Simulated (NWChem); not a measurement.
Species: bifluoride (HF₂ anion); SMILES of its parts F.[F-]

```xyz
3

F      0.0000     0.0000    -1.1503
H      0.0000     0.0000     0.0000
F      0.0000     0.0000     1.1503
```
Atoms are numbered in this order, from 1.

Sets without diffuse functions describe the anion's extra electron poorly. All runs use the structure optimised with B3LYP/def2-SVPD.

Q: Give the principal values of the shielding tensors (ppm) of F1 from Hartree-Fock/cc-pVTZ, GIAO (NWChem), with their diamagnetic and paramagnetic parts as GIAO splits them.

A: 
```json
[
 {"atom": "F1", "σ11": "391.1", "σ22": "391.1", "σ33": "484.7", "isotropic": "422.3", "diamagnetic": "476.9", "paramagnetic": "-54.6"}
]
```
